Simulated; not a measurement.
Q: Isoelectronic series with 15 electrons, each ion in its NIST ground configuration. Calculated with a radial shooting solver on a logarithmic mesh with Libxc functionals: scalar-relativistic Kohn-Sham, PBE, spin-polarised, spherical densities, finite nucleus; open shells are filled with parallel spins first (spin-orbit coupling, left out, can overturn this in heavy ions); Fermi nuclear charge, rms radius of each element as measured or else 0.836 A^(1/3) + 0.57 fm. Total energies (hartree) and mean radii <r> (bohr):

ion    configuration  E (hartree)   3p up  3s down
P       [Ne] 3s2 3p3   -341.97064   2.327    1.904
Ca5+    [Ne] 3s2 3p3   -672.22765   1.114    1.074
Mn10+   [Ne] 3s2 3p3  -1119.40793  0.7571   0.7568
Zn15+   [Ne] 3s2 3p3  -1684.95395  0.5760   0.5852
Br20+   [Ne] 3s2 3p3  -2370.95476  0.4651   0.4768
Zr25+   [Ne] 3s2 3p3  -3180.04759  0.3900   0.4016
Rh30+   [Ne] 3s2 3p3  -4115.43554  0.3354   0.3463
Sn35+   [Ne] 3s2 3p3  -5180.95932  0.2940   0.3037
Cs40+   [Ne] 3s2 3p3   -6381.1674  0.2614   0.2698
Nd45+   [Ne] 3s2 3p3   -7721.4373  0.2351   0.2422
Tb50+   [Ne] 3s2 3p3   -9208.0873  0.2133   0.2191
Re60+   [Ne] 3s2 3p3  -12651.7739  0.1793   0.1825
Hg65+   [Ne] 3s2 3p3  -14628.2484  0.1658   0.1677
At70+   [Ne] 3s2 3p3  -16790.6660  0.1539   0.1546
Th75+   [Ne] 3s2 3p3  -19153.7116  0.1435   0.1429
Am80+   [Ne] 3s2 3p3  -21736.7257  0.1342   0.1323
Fm85+   [Ne] 3s2 3p3  -24563.6768  0.1258   0.1226
Db90+   [Ne] 3s2 3p3  -27662.0782  0.1183   0.1137
Ds95+   [Ne] 3s2 3p3  -31068.8235  0.1114   0.1054

Estimate the row of Yb55+ ([Ne] 3s2 3p3).

A: E (hartree) -10848.5352; 3p up 0.1949; 3s down 0.1995.

Cost: 20 timed runs behind this needed 0.09 to 0.11 s of wall time each (median 0.1 s), on one thread (processor not recorded).
